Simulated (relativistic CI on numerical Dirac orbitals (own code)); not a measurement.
## Electric-dipole lines of Th⁵¹⁺

Calculated at this level of theory: Dirac-Coulomb-Breit CI, KLI orbitals optimised for each configuration, model QED (radiative potential, 1s self-energy scaled to tabulated hydrogen-like ionisation energies), unscaled Slater integrals (own radial code, finite nucleus).

CI space (outside the closed core [Ar] 3d10): 4s²4p⁶4d³, 4s²4p⁶4d²4f, 4s²4p⁵4d⁴, 4s4p⁶4d⁴, 4s4p⁶4d³4f, 4s²4p⁶4d²5s, 4s²4p⁶4d4f5s, 4s²4p⁶4d²5p, 4s²4p⁶4d²5d, 4s²4p⁵4d³5s, 4s²4p⁶4d4f², 4s²4p⁶4f³, 4s4p⁶4d4f³, 4s²4p⁶4f²5s, 4s²4p⁶4f²5p, 4s²4p⁶4d5s², 4s²4p⁶4f5s², 4s4p⁶4d4f5s², 4s²4p⁶5s²5p. Double excitations out of closed p, d and f shells are left out; levels of such configurations are missing from the list, as are those of other unlisted configurations, and high levels can miss mixing partners. These lack a partner that the ground configuration has and come out too high: 4s²4p⁶4d²5d, 4s²4p⁵4d³5s.

```tsv
λ vac (Å)	Lower	Upper	A (s⁻¹)	gf	Branching (%)
35.213	4s²4p⁶4d³ ²G7/2 [5]	4s²4p⁶4d²4f ²H°9/2 [166]	1.26e+12	2.34e+00	45.7
35.238	4s²4p⁶4d³ ²D3/2 [1]	4s²4p⁵4d⁴ ²D°3/2 [90]	1.07e+12	7.96e-01	46.7
35.244	4s²4p⁶4d³ ²D3/2 [1]	4s²4p⁶4d²4f ⁴G°5/2 [89]	5.24e+12	5.86e+00	98.5
35.260	4s²4p⁶4d³ ⁴F5/2 [2]	4s²4p⁶4d²4f ²F°7/2 [154]	1.77e+12	2.63e+00	47.1
35.393	4s²4p⁶4d³ ⁴F5/2 [2]	4s²4p⁶4d²4f ⁴G°5/2 [151]	1.98e+12	2.23e+00	59.2
35.457	4s²4p⁶4d³ ⁴P3/2 [3]	4s²4p⁶4d²4f ⁴D°3/2 [157]	2.91e+12	2.20e+00	62.1
35.480	4s²4p⁶4d³ ⁴F5/2 [2]	4s²4p⁵4d⁴ ²F°7/2 [149]	6.13e+11	9.26e-01	39.6
35.500	4s²4p⁶4d³ ⁴F5/2 [2]	4s²4p⁵4d⁴ ⁴D°5/2 [148]	1.01e+12	1.14e+00	49.2
35.578	4s²4p⁶4d³ ⁴P1/2 [4]	4s²4p⁶4d²4f ⁴D°1/2 [161]	3.77e+12	1.43e+00	83.0
35.689	4s²4p⁶4d³ ⁴P3/2 [3]	4s²4p⁶4d²4f ⁴G°5/2 [151]	1.15e+12	1.31e+00	34.2
35.745	4s²4p⁶4d³ ²H9/2 [6]	4s²4p⁶4d²4f ²I°11/2 [158]	4.29e+12	9.87e+00	99.4
35.756	4s²4p⁶4d³ ⁴P1/2 [4]	4s²4p⁶4d²4f ⁴D°3/2 [157]	1.41e+12	1.08e+00	30.1
35.764	4s²4p⁶4d³ ²G7/2 [5]	4s²4p⁶4d²4f ⁴G°9/2 [156]	2.46e+12	4.71e+00	60.3
35.773	4s²4p⁶4d³ ²H9/2 [6]	4s²4p⁶4d²4f ⁴G°9/2 [156]	1.24e+12	2.38e+00	30.4
35.803	4s²4p⁶4d³ ²D3/2 [1]	4s²4p⁶4d²4f ⁴D°3/2 [85]	3.12e+12	2.40e+00	89.9
35.861	4s²4p⁶4d³ ²G7/2 [5]	4s²4p⁶4d²4f ²F°7/2 [154]	1.85e+12	2.85e+00	49.4
36.089	4s²4p⁶4d³ ²G7/2 [5]	4s²4p⁵4d⁴ ²F°7/2 [149]	6.36e+11	9.94e-01	41.1
36.090	4s²4p⁶4d³ ²D5/2 [7]	4s²4p⁶4d²4f ²F°7/2 [172]	1.21e+12	1.89e+00	45.0
36.173	4s²4p⁶4d³ ⁴F7/2 [8]	4s²4p⁶4d²4f ²F°7/2 [196]	1.84e+12	2.89e+00	45.6
36.346	4s²4p⁶4d³ ²D5/2 [7]	4s²4p⁶4d²4f ⁴S°3/2 [168]	3.07e+12	2.43e+00	84.7
36.414	4s²4p⁶4d³ ²D5/2 [7]	4s²4p⁶4d²4f ²D°5/2 [167]	2.86e+12	3.41e+00	67.4
36.416	4s²4p⁶4d³ ⁴F7/2 [8]	4s²4p⁶4d²4f ⁴G°9/2 [194]	1.83e+12	3.64e+00	45.4
36.668	4s²4p⁶4d³ ⁴F9/2 [9]	4s²4p⁶4d²4f ⁴G°11/2 [195]	2.14e+12	5.18e+00	57.8
36.737	4s²4p⁶4d³ ⁴F9/2 [9]	4s²4p⁶4d²4f ⁴G°9/2 [194]	1.88e+12	3.80e+00	46.5
36.866	4s²4p⁶4d³ ²D5/2 [7]	4s²4p⁶4d²4f ⁴D°7/2 [162]	1.83e+12	2.98e+00	67.7
37.002	4s²4p⁶4d³ ²H11/2 [13]	4s²4p⁶4d²4f ²I°13/2 [197]	3.07e+12	8.82e+00	100.0
37.244	4s²4p⁶4d³ ⁴F5/2 [2]	4s²4p⁶4d²4f ²F°7/2 [127]	7.97e+11	1.33e+00	44.4
37.259	4s²4p⁶4d³ ²H11/2 [13]	4s²4p⁶4d²4f ⁴G°11/2 [195]	1.52e+12	3.79e+00	41.0
37.285	4s²4p⁶4d³ ⁴F5/2 [2]	4s²4p⁶4d²4f ⁴D°3/2 [126]	1.40e+12	1.16e+00	56.1
37.529	4s²4p⁶4d³ ⁴P3/2 [3]	4s²4p⁶4d²4f ²D°5/2 [129]	7.81e+11	9.90e-01	34.9
37.554	4s²4p⁶4d³ ⁴P3/2 [3]	4s²4p⁶4d²4f ⁴P°1/2 [128]	2.19e+12	9.27e-01	82.0
37.773	4s²4p⁶4d³ ²G7/2 [5]	4s²4p⁶4d²4f ²G°9/2 [130]	5.59e+11	1.20e+00	25.2
37.783	4s²4p⁶4d³ ²H9/2 [6]	4s²4p⁶4d²4f ²G°9/2 [130]	1.64e+12	3.51e+00	74.0
37.872	4s²4p⁶4d³ ²G7/2 [5]	4s²4p⁶4d²4f ²D°5/2 [129]	1.02e+12	1.32e+00	45.7
37.926	4s²4p⁶4d³ ²H9/2 [6]	4s²4p⁶4d²4f ²F°7/2 [127]	6.05e+11	1.04e+00	33.7
38.788	4s²4p⁶4d³ ²D3/2 [1]	4s²4p⁶4d²4f ²P°1/2 [46]	1.38e+12	6.23e-01	99.5
39.945	4s²4p⁶4d³ ⁴F7/2 [8]	4s²4p⁵4d⁴ ²F°7/2 [173]	7.64e+11	1.46e+00	40.2
39.988	4s²4p⁶4d³ ²H11/2 [13]	4s²4p⁵4d⁴ ²G°9/2 [178]	2.03e+12	4.86e+00	80.5
40.156	4s²4p⁶4d³ ²F7/2 [15]	4s²4p⁵4d⁴ ²D°5/2 [180]	1.63e+12	2.36e+00	72.4
40.332	4s²4p⁶4d³ ⁴F9/2 [9]	4s²4p⁵4d⁴ ²F°7/2 [173]	6.79e+11	1.33e+00	35.8
40.587	4s²4p⁶4d³ ⁴F7/2 [8]	4s²4p⁶4d²4f ²H°9/2 [166]	5.02e+11	1.24e+00	18.2
40.749	4s²4p⁶4d³ ⁴F9/2 [9]	4s²4p⁵4d⁴ ²H°11/2 [169]	4.20e+11	1.25e+00	25.1
41.081	4s²4p⁶4d³ ²H9/2 [6]	4s²4p⁵4d⁴ ²F°7/2 [92]	8.68e+11	1.76e+00	67.8
41.480	4s²4p⁶4d³ ²H11/2 [13]	4s²4p⁵4d⁴ ²H°11/2 [169]	1.23e+12	3.81e+00	73.7
42.771	4s²4p⁶4d³ ²H11/2 [13]	4s²4p⁶4d²4f ²K°13/2 [153]	4.81e+11	1.85e+00	100.0
```

Terms are leading LS components. Brackets give the number of a level in order of energy, since labels repeat. The list gives strong lines, with weight on those to low levels, without lines whose two gauges differ by over a factor of 2.5, among the lowest 200 of 2172 levels, so that lines to higher ones, which can be the strongest, are missing. Levels whose partners in the same complex of configurations lie outside the list can be far off, and so can their lines. Rates are taken at the computed energies, electric ones in the length gauge.

At this charge energies of transitions that change n are usually good to better than 1 %, and those within a shell (Δn = 0) to a few per cent.

LS names give the leading component of a level, which can be under half, so a name can repeat, a term be missing and a line seem to break the LS rules.

Timing: the calculation behind this took 2.5 s (wall time) on one thread of AMD EPYC 7R43 (Zen 3). The host was shared with other jobs, which can slow a run.
